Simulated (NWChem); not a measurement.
|  | SMILES | formula | geometry optimised at |
|---|---|---|---|
| A | [F][W](=[NH])(=[NH])[NH2] | WN3H4F | PBE0/def2-SVP |
| B | C1C[SiH2]O1 | C2H6OSi | PBE-D3(BJ)/def2-SVP |
| C | [F][Pb][I] | PbIF, singlet | PBE0/def2-SVP |
| D | C[O][AlH2] | CH5AlO | PBE0/def2-SVP |

### Question
Rank by dipole moment, lowest first, as NWChem gives it at PBE/def2-SVP; def2 core potentials past Kr. Flexible species stand in one conformer each, which need not be the lowest.

### Answer
D (0.99 D), B (1.77 D), A (3.07 D), C (3.93 D)
